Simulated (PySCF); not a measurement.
**How methods differ on the ionisation energy of Mt⁸⁶⁺**

Mt⁸⁶⁺ [Ar] 3d5 [3d3/2^4 3d5/2^1, M_J = 5/2] → Mt⁸⁷⁺ [Ar] 3d4 [3d3/2^4, M_J = 0], as a difference of total energies. All numbers are calculated (PySCF 2.14, the two-component X2C-1e Hamiltonian, in an even-tempered Gaussian basis (14 s from 38 bohr⁻², ratio 2.8; 13 p from 50 bohr⁻², ratio 2.8; 8 d from 50 bohr⁻², ratio 2.8; 3 f from 160 bohr⁻², ratio 3)). Correlated levels: [Ne] frozen; the 58 highest virtual spinors dropped. "Screened" scales the spin-orbit matrix elements by Boettger's factors to mimic the two-electron term; Breit and QED terms are absent.

```tsv
method	ionisation energy (eV)
GHF (spin-free)	12758.1
GMP2 (spin-free)	12758.2
GHF (screened spin-orbit)	12533.5
GMP2 (screened spin-orbit)	12533.4
```

Breit and QED terms and the two-electron picture change are absent.

The spin-free rows relax to the high-spin LS determinant and lack the spin-orbit shift.

The labels give the starting determinants; with spin-orbit coupling the two ends relaxed to ⟨J²⟩ = 8.75, ⟨L²⟩ = 7.72, ⟨S²⟩ = 2.81 and ⟨J²⟩ = 0.00, ⟨L²⟩ = 2.78, ⟨S²⟩ = 2.78.

For comparison: 12530 ± 240 eV (theoretical estimate listed by NIST; NIST Atomic Spectra Database, ionization energies).
